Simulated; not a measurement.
All-electron atom: the zinc ion Zn20+ in [Ne] (the NIST ground configuration). Method: non-relativistic Kohn-Sham, HCTH/407, spin-polarised, spherical densities, point nucleus; computed with a radial shooting solver on a logarithmic mesh with Libxc functionals.

Unscreened Slater integrals over Kohn-Sham orbitals (hartree). They are taken over the spin-up orbitals.

F0(2p,2p): 4.6717
F2(2p,2p): 2.2217
F0(2p,2s): 4.2681
G1(2p,2s): 2.4349
F0(2p,1s): 6.3628
G1(2p,1s): 1.1266
F0(2s,2s): 4.0115
F0(2s,1s): 5.6196
G0(2s,1s): 0.52822
F0(1s,1s): 18.380

The calculation behind this took 0.06 s of wall time on one thread (processor not recorded).
